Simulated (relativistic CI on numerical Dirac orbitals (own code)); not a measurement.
**Forbidden transitions in Bh7+**

These numbers are calculated, not measured: Dirac-Coulomb-Breit CI, KLI orbitals optimised for each configuration, a model potential for QED, unscaled Slater integrals (own radial code, finite nucleus).

CI space (outside the closed core [Xe] 4f14 5d10): 5f¹⁴6s²6p⁶, 5f¹⁴6s²6p⁵6d, 5f¹³6s²6p⁶6d, 5f¹³6s²6p⁶7s, 5f¹⁴6s²6p⁵6f, 5f¹³6s²6p⁶5g, 5f¹⁴6s²6p⁵7s, 5f¹⁴6s6p⁶6d, 5f¹³6s²6p⁶7p, 5f¹⁴6s²6p⁵7p, 5f¹³6s²6p⁶6f, 5f¹³6s²6p⁶7d, 5f¹⁴6s6p⁶6f, 5f¹³6s²6p⁶8s, 5f¹⁴6s²6p⁵7d, 5f¹³6s²6p⁶8p, 5f¹⁴6s²6p⁵8s, 5f¹⁴6p⁶6d², 5f¹⁴6p⁵6d³, 5f¹³6p⁶6d³, 5f¹³6p⁶6d²7s, 5f¹⁴6p⁵6d²6f, 5f¹³6p⁶5g6d², 5f¹⁴6p⁵6d²7s. Double excitations out of closed p, d and f shells are left out; levels of such configurations are missing from the list, as are those of other unlisted configurations, and high levels can miss mixing partners. These lack a partner that the ground configuration has and come out too high: 5f¹³6s²6p⁶7p, 5f¹⁴6s²6p⁵7p, 5f¹³6s²6p⁶6f, 5f¹³6s²6p⁶7d, 5f¹³6s²6p⁶8s.

```csv
λ vac (Å),Lower,Upper,Type,A (s⁻¹),gf,Branching (%)
1023.7,5f¹³6s²6p⁶6d ³P°2 [4],5f¹³6s²6p⁶7s ³F°4 [31],E2,6.43e+02,9.09e-07,24.4
1029.2,5f¹⁴6s²6p⁵6d ³P°0 [2],5f¹⁴6s²6p⁵7s ³P°2 [30],E2,3.04e+02,2.42e-07,12.2
1084.5,5f¹⁴6s²6p⁵6d ³F°3 [5],5f¹³6s²6p⁶7s ³F°4 [31],E2,1.45e+02,2.31e-07,5.5
1124.8,5f¹⁴6s²6p⁵6d ³P°1 [3],5f¹⁴6s²6p⁵7s ³P°2 [30],E2,5.83e+02,5.53e-07,23.3
1156.0,5f¹³6s²6p⁶6d ³H°5 [6],5f¹³6s²6p⁶7s ³F°4 [31],E2,2.59e+02,4.67e-07,9.8
1167.0,5f¹³6s²6p⁶6d ³P°2 [4],5f¹⁴6s²6p⁵7s ³P°2 [30],E2,1.97e+02,2.01e-07,7.9
1189.8,5f¹⁴6s²6p⁵6d ³D°2 [7],5f¹³6s²6p⁶7s ³F°4 [31],E2,9.48e+01,1.81e-07,3.6
1196.4,5f¹⁴6s²6p⁵6d ³F°4 [8],5f¹³6s²6p⁶7s ³F°4 [31],E2,3.63e+02,7.00e-07,13.7
1246.6,5f¹⁴6s²6p⁵6d ³F°3 [5],5f¹⁴6s²6p⁵7s ³P°2 [30],E2,4.20e+02,4.89e-07,16.8
1268.0,5f¹³6s²6p⁶6d ³D°3 [9],5f¹³6s²6p⁶7s ³F°4 [31],E2,3.53e+02,7.67e-07,13.4
1387.8,5f¹⁴6s²6p⁵6d ³D°2 [7],5f¹⁴6s²6p⁵7s ³P°2 [30],E2,2.72e+02,3.93e-07,10.9
1396.9,5f¹⁴6s²6p⁵6d ³F°4 [8],5f¹⁴6s²6p⁵7s ³P°2 [30],E2,3.95e+02,5.77e-07,15.8
1497.8,5f¹³6s²6p⁶6d ³H°6 [12],5f¹³6s²6p⁶7s ³F°4 [31],E2,4.71e+02,1.43e-06,17.8
1612.9,5f¹⁴6s²6p⁵6d ³F°4 [10],5f¹⁴6s²6p⁵7s ³P°2 [30],E2,1.50e+02,2.93e-07,6.0
1705.3,5f¹⁴6s²6p⁵6d ³F°4 [8],5f¹³6s²6p⁶6d ³F°3 [27],M1,8.56e+01,2.61e-07,n/a
1794.5,5f¹³6s²6p⁶6d ³G°5 [19],5f¹³6s²6p⁶7s ³F°4 [31],E2,1.32e+02,5.73e-07,5.0
1832.7,5f¹⁴6s²6p⁵6d ³D°2 [7],5f¹³6s²6p⁶6d ³D°2 [26],M1,4.94e+01,1.24e-07,n/a
2132.6,5f¹³6s²6p⁶6d ³P°2 [4],5f¹³6s²6p⁶6d ³F°2 [21],M1,8.68e+01,2.96e-07,16.6
2749.9,5f¹³6s²6p⁶6d ³P°2 [4],5f¹³6s²6p⁶6d ¹D°2 [14],M1,5.93e+01,3.36e-07,38.2
2842.2,5f¹³6s²6p⁶6d ³D°3 [9],5f¹³6s²6p⁶6d ³G°3 [22],M1,4.25e+01,3.60e-07,n/a
2864.4,5f¹³6s²6p⁶6d ³H°6 [12],5f¹³6s²6p⁶6d ³H°5 [25],M1,5.27e+02,7.13e-06,74.0
2996.0,5f¹³6s²6p⁶6d ³H°4 [16],5f¹³6s²6p⁶6d ³G°4 [28],M1,1.34e+02,1.63e-06,20.9
3041.6,5f¹³6s²6p⁶6d ³H°5 [6],5f¹³6s²6p⁶6d ¹G°4 [20],M1,1.97e+02,2.46e-06,89.7
3082.5,5f¹³6s²6p⁶6d ³G°5 [19],5f¹³6s²6p⁶6d ³G°4 [28],M1,3.88e+02,4.97e-06,60.2
3087.8,5f¹⁴6s²6p⁵6d ³F°3 [5],5f¹⁴6s²6p⁵6d ³D°3 [15],M1,1.05e+02,1.05e-06,n/a
3141.0,5f¹³6s²6p⁶6d ¹D°2 [14],5f¹³6s²6p⁶6d ³D°2 [26],M1,1.00e+02,7.40e-07,n/a
3152.5,5f¹³6s²6p⁶6d ³H°4 [16],5f¹³6s²6p⁶6d ³F°3 [27],M1,1.83e+02,1.91e-06,n/a
3244.0,5f¹³6s²6p⁶6d ³D°3 [18],5f¹³6s²6p⁶6d ³F°3 [27],M1,6.69e+01,7.39e-07,n/a
3248.5,5f¹³6s²6p⁶6d ³H°5 [6],5f¹³6s²6p⁶6d ³G°5 [19],M1,4.99e+01,8.68e-07,n/a
3350.3,5f¹³6s²6p⁶6d ³H°5 [6],5f¹³6s²6p⁶6d ³H°4 [16],M1,2.21e+02,3.34e-06,67.1
3485.4,5f¹³6s²6p⁶6d ¹G°4 [20],5f¹³6s²6p⁶6d ³F°3 [27],M1,8.31e+01,1.06e-06,n/a
3560.2,5f¹⁴6s²6p⁵6d ³P°1 [3],5f¹⁴6s²6p⁵6d ¹D°2 [11],M1,9.12e+01,8.67e-07,67.7
3562.4,5f¹³6s²6p⁶6d ³D°3 [9],5f¹³6s²6p⁶6d ³F°2 [21],M1,2.25e+02,2.14e-06,43.0
3804.7,5f¹³6s²6p⁶6d ³D°3 [18],5f¹³6s²6p⁶6d ³D°2 [26],M1,1.24e+02,1.35e-06,n/a
3868.0,5f¹³6s²6p⁶6d ³F°2 [21],5f¹³6s²6p⁶6d ³F°3 [27],M1,7.06e+01,1.11e-06,n/a
3963.0,5f¹³6s²6p⁶6d ³D°3 [9],5f¹³6s²6p⁶6d ¹G°4 [20],M1,1.92e+01,4.07e-07,8.8
4031.1,5f¹³6s²6p⁶6d ³H°4 [16],5f¹³6s²6p⁶6d ³H°5 [25],M1,8.39e+01,2.25e-06,11.8
4052.2,5f¹³6s²6p⁶6d ³P°1 [13],5f¹³6s²6p⁶6d ³P°0 [23],M1,4.18e+02,1.03e-06,77.8
4128.5,5f¹⁴6s²6p⁵6d ³D°2 [7],5f¹⁴6s²6p⁵6d ³D°3 [15],M1,4.22e+01,7.56e-07,n/a
4189.1,5f¹³6s²6p⁶6d ³G°5 [19],5f¹³6s²6p⁶6d ³H°5 [25],M1,3.75e+01,1.08e-06,5.3
4329.4,5f¹³6s²6p⁶6d ³D°3 [9],5f¹³6s²6p⁶6d ³D°3 [18],M1,6.25e+01,1.23e-06,n/a
4503.7,5f¹³6s²6p⁶6d ³D°3 [9],5f¹³6s²6p⁶6d ³H°4 [16],M1,4.05e+01,1.11e-06,12.3
4591.9,5f¹³6s²6p⁶6d ¹G°4 [20],5f¹³6s²6p⁶6d ³H°5 [25],M1,5.72e+01,1.99e-06,8.0
4902.6,5f¹³6s²6p⁶6d ³G°3 [22],5f¹³6s²6p⁶6d ³G°4 [28],M1,6.51e+01,2.11e-06,10.1
5064.7,5f¹³6s²6p⁶6d ³H°5 [6],5f¹³6s²6p⁶6d ³H°6 [12],M1,9.12e+01,4.56e-06,99.9
```

Terms are leading LS components. Brackets give the number of a level in order of energy, since labels repeat. The list gives strong lines, with weight on those to low levels, among the lowest 185 of 2340 levels, so that lines to higher ones, which can be the strongest, are missing. Levels whose partners in the same complex of configurations lie outside the list can be far off, and so can their lines. Rates are taken at the computed energies, electric ones in the length gauge.

At this charge configurations can still be misplaced by up to about 7 % of their energy. Levels and lines within the n = 5 or 6 shells can be off by up to 10 % or somewhat more, and those that change n by about 2 %, since core polarisation is missing. Levels that differ in their count of f electrons can be misplaced by several ten thousand cm⁻¹, since the correlation energy of f electrons is missing or only estimated; rates across such gaps can be off by orders of magnitude.

LS names give the leading component of a level, which can be under half, so a name can repeat, a term be missing and a line seem to break the LS rules.

Timing: the calculation behind this took 8.1 s of wall time on one thread of Intel Xeon Platinum 8375C (Ice Lake). The host was shared, so the time is rough.
